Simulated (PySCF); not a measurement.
Can point charges reproduce the dipole moment of Cu(NCMe)(NH2), `CC#[N]->[Cu][NH2]`?

Coordinates (PBE0-D3(BJ)/def2-SVP, Å) and charges (e) from the PBE0/pcSseg-1 (pcSseg-2 on Cu) density (PySCF):

| atom | x | y | z | Mulliken | IAO | Hirshfeld | ESP-fitted |
| --- | --- | --- | --- | --- | --- | --- | --- |
| Cu1 | 0.014 | 0.129 | -1.743 | +0.3180 | +0.5608 | +0.1973 | +0.3276 |
| N2 | -0.002 | 0.083 | 0.100 | -0.4252 | -0.2836 | -0.1588 | -0.4170 |
| C3 | 0.001 | 0.031 | 1.255 | +0.1989 | +0.1996 | +0.1400 | +0.4544 |
| C4 | 0.004 | -0.040 | 2.701 | -0.2405 | -0.4518 | -0.0645 | -0.5337 |
| H5 | -0.017 | 0.971 | 3.132 | +0.1833 | +0.1971 | +0.0841 | +0.2147 |
| H6 | 0.909 | -0.560 | 3.049 | +0.1830 | +0.1976 | +0.0845 | +0.1997 |
| H7 | -0.880 | -0.594 | 3.051 | +0.1828 | +0.1976 | +0.0844 | +0.1979 |
| N8 | 0.033 | 0.267 | -3.557 | -0.6994 | -1.0407 | -0.4695 | -0.9454 |
| H9 | 0.840 | -0.190 | -3.987 | +0.1496 | +0.2119 | +0.0513 | +0.2516 |
| H10 | -0.777 | -0.174 | -3.997 | +0.1496 | +0.2117 | +0.0511 | +0.2502 |

Task: Form Σ q r in debye for every column and set it beside the full dipole.

Result: The full density gives (-0.04, -1.44, 8.47) D, 8.59 D in size; dipole vectors point from the negative to the positive end.

| scheme | μx | μy | μz | size (D) | share of the full size (%) | angle to the full dipole (°) |
| --- | --- | --- | --- | --- | --- | --- |
| Mulliken | -0.03 | -1.21 | 9.54 | 9.62 | 112 | 2 |
| IAO | -0.05 | -1.53 | 8.93 | 9.06 | 105 | 0 |
| Hirshfeld | -0.04 | -0.67 | 8.08 | 8.11 | 94 | 5 |
| ESP-fitted | -0.03 | -1.54 | 8.46 | 8.60 | 100 | 1 |

Task: Which set comes closest?

Result: Length of the difference vector: ESP-fitted 0.10 D, IAO 0.47 D, Hirshfeld 0.86 D, Mulliken 1.10 D. Closest: ESP-fitted. ESP charges are fitted to the potential around the molecule, whose slowest-falling term is the dipole's. The schemes that divide the density aren't constrained to reproduce the dipole.

Task: What is left for the Hirshfeld atoms' own dipoles?

Result: The Hirshfeld atoms' densities add up to the full density, so μ = Σ q r + Σ (atomic dipoles). The atomic dipoles sum to (-0.04, -1.44, 8.47) − (-0.04, -0.67, 8.08) = (0.00, -0.77, 0.39) D, 0.86 D in size.

Task: With the origin at the mean of the coordinates, (0.012, -0.008, 0.000) Å, which are the largest single terms, by size, of the Hirshfeld dipole along the direction of the full one?

Result: N8 +8.01, Cu1 -1.65, H7 +1.26, H6 +1.26, H5 +1.18 D; all 10 atoms together +8.08 D. The single terms depend on the origin, their sum doesn't.

Task: Give the size of the full dipole in other units.

Result: 8.59 D = 3.379 au = 1.788 e·Å = 28.65 × 10⁻³⁰ C·m.

Isolated species at its PBE0-D3(BJ)/def2-SVP geometry, gas phase.

Timing: the PBE0/pcSseg-1 Cu:pcSseg-2 NMR shielding run behind this (10 atoms in its input) took 45 s of wall time on one thread of Arm Neoverse N1, with a peak memory of 0.92 GiB. The host was shared, so the time is rough.
